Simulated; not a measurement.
Es93+, configuration [He] 2s2 2p2. All-electron calculation, Dirac Kohn-Sham, BLYP, spin-unpolarised, spherical densities, finite nucleus; open shells fill j = l - 1/2 first; Fermi nuclear charge, rms radius 5.85 fm (estimated from 0.836 A^(1/3) + 0.57 fm). Program: a radial shooting solver on a logarithmic mesh with Libxc functionals.

Spin-orbit splittings of the eigenvalues, e(l+1/2) - e(l-1/2), with zeta = 2 splitting/(2l+1) and mean radii in bohr:

shell,occ.,splitting (eV),zeta (eV),<r> j=l-1/2,<r> j=l+1/2
2p,2,5942,3961,0.03900,0.04954
3p,0,1688,1125,0.1102,0.1266

Time and hardware: the calculation behind this took 0.03 s (wall time) on one thread (processor not recorded).
